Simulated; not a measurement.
`[CH3][Cd][Br]` + `OBCO` → `[CH3][Cd][OH]` + `OBCBr`  (redistribution)

Computed with an electronic-structure code on PBE0-D4/def2-TZVP structures; ΔE is electronic, products minus reactants. CCSD(T)/CBS is the MP2 limit (def2-TZVPP, def2-QZVPP) plus CCSD(T) − MP2 in def2-TZVPP, frozen cores. DFT in def2-TZVPP. def2 core potentials past Kr. For Br, Cd outer-core shells are correlated without core-valence functions, which leaves a few kJ/mol of doubt a bond. Scalar relativity is left out up to krypton. One conformer a species, not always the lowest.

`[CH3][Cd][Br]`:

```xyz
6

C    -0.818   -0.425   -0.031
Cd    1.044    0.543    0.040
Br    3.197    1.661    0.122
H    -1.033   -0.728   -1.056
H    -0.796   -1.306    0.610
H    -1.596    0.255    0.315
```

`OBCO`:

Cartesian coordinates in Å:
```
O 0.633 -0.798 -1.161
B 0.784 -0.038 -0.048
C -0.521 0.451 0.654
O -1.733 0.046 0.052
H 1.455 -1.081 -1.566
H 1.879 0.238 0.365
H -0.496 0.114 1.703
H -0.488 1.551 0.720
H -1.514 -0.483 -0.719
```

`[CH3][Cd][OH]`:

Cartesian coordinates in Å:
```
C 1.223 -0.291 0.530
Cd -0.622 0.066 -0.374
O -2.339 0.320 -1.317
H 1.234 -1.285 0.978
H 1.406 0.451 1.308
H 2.020 -0.227 -0.212
H -2.921 0.966 -0.912
```

`OBCBr`:

Z-matrix (Å, degrees):
```
C
B 1 1.568
Br 1 1.960 2 101.5
H 1 1.088 2 115.6 3 -113.8
H 1 1.088 2 115.4 3 114.6
O 2 1.351 1 117.9 3 -104.6
H 2 1.200 1 121.1 3 74.2
H 6 0.960 2 113.4 1 176.4
```

```csv
level,ΔE (kcal/mol)
CAM-B3LYP-D4,25.0
ωB97M-V,25.1
B2PLYP,22.9
BLYP,20.9
RPA@PBE/def2-TZVPP,19.5
MP2/def2-TZVPP,20.5
SCS-MP2/def2-TZVPP,21.1
HF/def2-QZVPP,32.4
```

**Question.** What does CCSD(T)/CBS give? (Best estimate.)

**Answer.** The program gave: +22.9 kcal/mol. The listed levels differ from it by 2.1, 2.2, 0.0, -2.0, -3.4, -2.4, -1.8, 9.5 kcal/mol.

Largest T1 diagnostic among the species: 0.014.

From BLYP to BHLYP (50 % exact exchange), in def2-TZVPP and without D4, ΔE moves by +7.2 kcal/mol. In def2-TZVPP, CCSD(T) changes the Hartree–Fock value by −10.9 kcal/mol (the triples alone add −1.5 kcal/mol) and MP2 changes it by −12.4 kcal/mol.

CCSD(T)/CBS has its own doubt, a few kJ/mol and more with outer-core shells, so smaller differences from it don't rank the levels.

Wall times of runs on species here (6 to 9 atoms): PBE0-D4/def2-TZVPP single point (4 runs), 1.2 to 2.9 s each; B3LYP-D4/def2-TZVPP single point (4 runs), 1.7 to 4.4 s each; B97M-V/def2-TZVPP single point (4 runs), 4 to 8.5 s each; MP2/def2-QZVPP single point (4 runs), 6.5 to 18 s each; PBE0-D4/def2-TZVP relaxation (4 runs), 7 to 49 s each; PBE0-D4/def2-TZVP vibrational analysis (4 runs), 28 s to 1.7 min each. They ran on 2 to 4 threads of AMD EPYC 7R13 or Arm Neoverse V2 (where recorded). Some hosts were shared, and the program was a development build.
